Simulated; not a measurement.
Species: Fr31+. Configuration: [Kr] 4d10 4f10. Method: scalar-relativistic Kohn-Sham, BLYP, spin-polarised, spherical densities, finite nucleus; open shells are filled with parallel spins first (spin-orbit coupling, left out, can overturn this in heavy ions); Fermi nuclear charge, rms radius 5.6951 fm; computed with a radial shooting solver on a logarithmic mesh with Libxc functionals.

Unscreened Slater integrals over Kohn-Sham orbitals (hartree). They are taken over the spin-up orbitals.

F0(4f,4f): 2.5217
F2(4f,4f): 1.3225
F4(4f,4f): 0.85949
F6(4f,4f): 0.62766
F0(4f,4d): 2.4467
F2(4f,4d): 1.2241
F4(4f,4d): 0.79588
G1(4f,4d): 1.3159
G3(4f,4d): 0.88702
G5(4f,4d): 0.64547
F0(4f,4p): 2.4754
F2(4f,4p): 1.2567
G2(4f,4p): 1.0396
G4(4f,4p): 0.74998
F0(4d,4d): 2.4130
F2(4d,4d): 1.2331
F4(4d,4d): 0.83533
F0(4d,4p): 2.4373
F2(4d,4p): 1.2538
G1(4d,4p): 1.5747
G3(4d,4p): 1.0010
F0(4p,4p): 2.4676
F2(4p,4p): 1.2895

Derived for the open shells (J is the average intra-shell exchange parameter used in DFT+U). 4f: F4/F2 = 0.650, F6/F2 = 0.475, J = (286 F2 + 195 F4 + 250 F6)/6435 = 0.1092 hartree.

The run behind this took 0.23 s (wall time) on one thread (processor not recorded).
